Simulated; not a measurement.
Polarisabilities and homonuclear dispersion coefficients (atomic units). Code: a radial shooting solver on a logarithmic mesh with Libxc functionals. Model: scalar-relativistic Kohn-Sham, LDA (Slater exchange, VWN5 correlation), spin-polarised, spherical densities, finite nucleus; open shells are filled with parallel spins first (spin-orbit coupling, left out, can overturn this in heavy ions); Fermi nuclear charge, rms radius of each element as measured or else 0.836 A^(1/3) + 0.57 fm. Response by self-consistent Sternheimer equations with the Hartree and adiabatic LDA kernel, the relativistic mass of each level held fixed and spin-orbit coupling left out. For heavy and open-shell atoms this level of theory can miss by tens of per cent. "Uncoupled" leaves out the induced potential. Quadrupole and octupole values are given only where no p, d or f shell is open.

| species | configuration | alpha1 (bohr^3) | alpha1, uncoupled | alpha2 (bohr^5) | alpha3 (bohr^7) | C6 | C8 | recommended alpha1 |
|---|---|---|---|---|---|---|---|---|
| Mo+ | [Kr] 4d5 | 22.30 | 32.25 | - | - | 145.9 | - | - |
| Cl | [Ne] 3s2 3p5 | 15.83 | 23.74 | - | - | 100.7 | - | 14.6 +/- 0.1 |
| Ho | [Xe] 4f11 6s2 | 140.1 | 272.4 | - | - | 1999 | - | 165 +/- 10 |
| Dy3+ | [Xe] 4f9 | 5.409 | 10.50 | - | - | 28.98 | - | - |
| Ca+ | [Ar] 4s1 | 67.60 | 84.44 | 1791 | 8915 | 462.2 | 32270 | - |
| Pu+ | [Rn] 5f6 7s1 | 60.35 | 123.8 | - | - | - | - | - |
| Sr3+ | [Ar] 3d10 4s2 4p5 | 4.502 | 7.141 | - | - | 18.71 | - | - |
| Pt+ | [Xe] 4f14 5d9 | 16.12 | 27.76 | - | - | 121.5 | - | - |
| Mg | [Ne] 3s2 | 70.99 | 121.3 | 862.8 | 16580 | 618.1 | 43330 | 71.2 +/- 0.4 |

Recommended values: Schwerdtfeger and Nagle, table of static dipole polarisabilities (2023 update), measured or computed.

Cost: 9 timed runs behind this took 0.44 to 2.6 s of wall time each (median 1.1 s), on one thread (processor not recorded).
